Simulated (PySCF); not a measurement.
# Bond curve of PaBe

Set-up: Pa ANO-RCC-VDZP, Be ANO-RCC-VDZP; spin-free X2C with a Gaussian nucleus (PySCF 2.14). Energies in eV from Pa (5f2 6d1 7s2) + Be in their ground configurations at the same level. All curves are PBE0. state 1: sextet, about 1.8 electrons in the 5f shell (Mulliken), real f orbitals that mix terms; state 2: Ms = 1.5 determinant of mixed spin, about 1.7 electrons in the 5f shell (Mulliken), real f orbitals that mix terms, a second solution, started from another occupation; state 3: Ms = 0.5 determinant of mixed spin, about 1.7 electrons in the 5f shell (Mulliken), real f orbitals that mix terms, a second solution, started from another occupation.

```tsv
R (Å)	state 1	state 2	state 3
2.239	-0.2959	-0.1616	0.0961
2.343	-0.5762	-0.4492	-0.2126
2.447	-0.7409	-0.6107	-0.4032
2.525	-0.8022	-0.6678	-0.4890
2.603	-0.8197	-0.6828	-0.5386
2.681	-0.8025	-0.6655	-0.5610
2.785	-0.7397	-0.6067	-0.5609
2.915	-0.6191	-0.4977	-0.5304
3.071	-0.4428	-0.3456	-0.4695
3.280	-0.1961	-0.1477	-0.3631
```

Question: Put a parabola through the three lowest points of the state 1 curve and estimate Re, k and ωe (reduced mass 8.674 u; 1 eV/Å² = 0.16022 mdyn/Å; ωe = 1302.8·√(k/μ) cm⁻¹).

Answer: Through R = 2.525, 2.603, 2.681 Å the second-order coefficient is 2.85 eV/Å², so Re ≈ 2.603 Å, k ≈ 0.914 mdyn/Å and ωe ≈ 423 cm⁻¹. A polynomial fit of higher order to the unrounded PBE0 energies gives Re = 2.601 Å, k = 0.916 mdyn/Å, ωe = 423 cm⁻¹; anharmonicity and rounding make the difference.

The higher-order fit for each curve: state 1: Re = 2.601 Å, ωe = 423 cm⁻¹, De = 0.82 eV; state 2: Re = 2.597 Å, ωe = 411 cm⁻¹, minimum 0.68 eV below the ground-state fragments; state 3: Re = 2.731 Å, ωe = 286 cm⁻¹, minimum 0.56 eV below the ground-state fragments.

Spin–orbit coupling is left out, which matters for elements this heavy, above all for dissociation energies. The state is the lowest single determinant that the PBE0 search found; with open d or f shells the true ground state can be another one.
